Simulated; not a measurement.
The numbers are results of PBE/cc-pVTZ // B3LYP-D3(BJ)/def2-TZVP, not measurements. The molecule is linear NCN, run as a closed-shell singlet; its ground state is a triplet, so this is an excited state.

Input:
```yaml
crystal:
  periodic: [false, false, false]
  atoms:
    - { symbol: N, position_ang: [1.210854, 0.160617, -0.000004] }
    - { symbol: C, position_ang: [-0.000007, 0.000064, 0.0] }
    - { symbol: N, position_ang: [-1.210846, -0.160681, 0.000004] }
basis:
  gaussian: { orbitals: cc-pVTZ }
hamiltonian:
  xc: pbe
```

Output:

```
WARN dft: RAYON_NUM_THREADS=2 ignored (pool sized by the plan → 2); use --threads N
Functional definition: PBE
514 factors; their error is unknown
mean field evaluation 1: about -4006.5077 eV, gradient 3.4e1 eV
mean field evaluation 2: about -4006.6995 eV, gradient 3.4e1 eV
mean field evaluation 4: about -4008.7568 eV, gradient 9.5e0 eV
mean field evaluation 8: about -4008.8280 eV, gradient 7.4e0 eV
mean field evaluation 16: about -4008.9075 eV, gradient 1.4e-3 eV
mean field evaluation 32: about -4008.9075 eV, gradient 2.3e-6 eV
mean field evaluation 64: about -4008.7836 eV, gradient 8.7e0 eV
mean field -4008.90754305 eV, -147.3246348720 hartree, gradient 5.8e-7 eV, S^2 0.000000; 6 other end points of the search recorded, 0 dependent functions left out
reference -4008.90755925 eV, -147.3246354672 hartree; 10, 10 occupied and 80, 80 virtual orbitals, 514 factors
Total energy: -4008.90755925 eV, -147.3246354672 hartree
```
